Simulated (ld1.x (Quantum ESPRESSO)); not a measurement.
Which change was made? (Pu, TM)

ld1.x (Quantum ESPRESSO) 7.5 input, shortened:

```
&input
   title='Pu', zed=94., rel=1, dft='PBE', iswitch=3,
   config='[Rn] 5f5.5 6d0.5 7s2 7p0'
 /
 &inputp
   pseudotype=2, tm=.true., lloc=2,
   nlcc=.false.
 /
4
7S  1  0   2.00   0.00  3.50  3.50  0.0
7P  2  1   0.00   0.00  3.75  3.75  0.0
5F  4  3   5.50   0.00  1.35  1.35  0.0
6D  3  2   0.50   0.00  2.90  2.90  0.0
 &test
   configts(1)='5f5.5 6d0.5 7s2 7p0'
 /
```

Cutoffs, loose and tight: the cutoffs (Ry, on a coarse ladder) from which the occupation-weighted sum of valence levels, in a spherical-Bessel basis at the reference potential, stays within 10 and 1 mRy of its value at 400 Ry. They do not see the model core or the augmentation charge, which bear on the density cutoff. Test errors are all-electron minus pseudo excitation energies from the reference, over the configurations 5f6 6d0 7s2 7p0; 5f6 6d0 7s1 7p0; 5f6 6d0 7s0 7p0; 5f6 6d1 7s1 7p0; 5f6 6d0.5 7s1.5 7p0; 5f5 6d1 7s2 7p0; 5f6 6d0 7s1 7p1; variants that change the core or the reference have their own tests. The largest error is taken over the tests solved by every variant that gives reliable tests at all: 5f6 6d0 7s1 7p1; 5f6 6d0 7s2 7p0; 5f6 6d0.5 7s1.5 7p0; 5f6 6d1 7s1 7p0.

The base gives: outcome: generated; cutoff, loose: 120 Ry; cutoff, tight: 140 Ry; bound ghosts: s; largest test error (meV): -143.

Task: After one change the result is: outcome: generated; cutoff, loose: 100 Ry; cutoff, tight: 110 Ry; bound ghosts: s; largest test error (meV): -141. Which change was it?
A. local potential the s channel
B. type PAW; waves now 7s (bound): rcut 3.05, rcutus 3.50 bohr; 7s channel at 0.35 Ry: rcut 3.05, rcutus 3.50 bohr; 7p (bound): rcut 3.25, rcutus 3.75 bohr; 7p channel at 1.65 Ry: rcut 3.25, rcutus 3.75 bohr; 6d (bound): rcut 2.50, rcutus 2.90 bohr; 6d channel at 0.9 Ry: rcut 2.50, rcutus 2.90 bohr; 5f (bound): rcut 1.15, rcutus 1.35 bohr; 5f channel at 1.25 Ry: rcut 1.15, rcutus 1.35 bohr; local potential all-electron potential smoothed inside 2.45 bohr (lloc = -1); augmentation BESSEL, radius 1.30 bohr
C. wave 5f (bound): rc 1.35 bohr becomes 5f (bound): rc 1.72 bohr
D. core [Xe] 4f14 5d10, valence charge 16; reference 5f6 6s2 6p6 6d0 7s2 7p0; waves now 6s (bound): rc 1.55 bohr; 6p (bound): rc 1.85 bohr; 6d (bound): rc 3.00 bohr; 5f (bound): rc 1.10 bohr; local potential the f channel; core correction Bessel-smoothed model core inside 0.70 bohr

Result: C. The others give: local potential the s channel → outcome: generated; cutoff, loose: 120 Ry; cutoff, tight: 140 Ry; bound ghosts: none; largest test error (meV): -188 | core [Xe] 4f14 5d10, valence charge 16; reference 5f6 6s2 6p6 6d0 7s2 7p0; waves now 6s (bound): rc 1.55 bohr; 6p (bound): rc 1.85 bohr; 6d (bound): rc 3.00 bohr; 5f (bound): rc 1.10 bohr; local potential the f channel; core correction Bessel-smoothed model core inside 0.70 bohr → outcome: failed: run_pseudo: Errors in PS-KS equation | type PAW; waves now 7s (bound): rcut 3.05, rcutus 3.50 bohr; 7s channel at 0.35 Ry: rcut 3.05, rcutus 3.50 bohr; 7p (bound): rcut 3.25, rcutus 3.75 bohr; 7p channel at 1.65 Ry: rcut 3.25, rcutus 3.75 bohr; 6d (bound): rcut 2.50, rcutus 2.90 bohr; 6d channel at 0.9 Ry: rcut 2.50, rcutus 2.90 bohr; 5f (bound): rcut 1.15, rcutus 1.35 bohr; 5f channel at 1.25 Ry: rcut 1.15, rcutus 1.35 bohr; local potential all-electron potential smoothed inside 2.45 bohr (lloc = -1); augmentation BESSEL, radius 1.30 bohr → outcome: failed: new_paw_hamiltonian: negative rho.

Time and hardware: 5 timed runs behind this (2 unconverged or failed) lasted 0.28 to 4 s of wall time each (median 2.6 s), on one thread (processor not recorded).
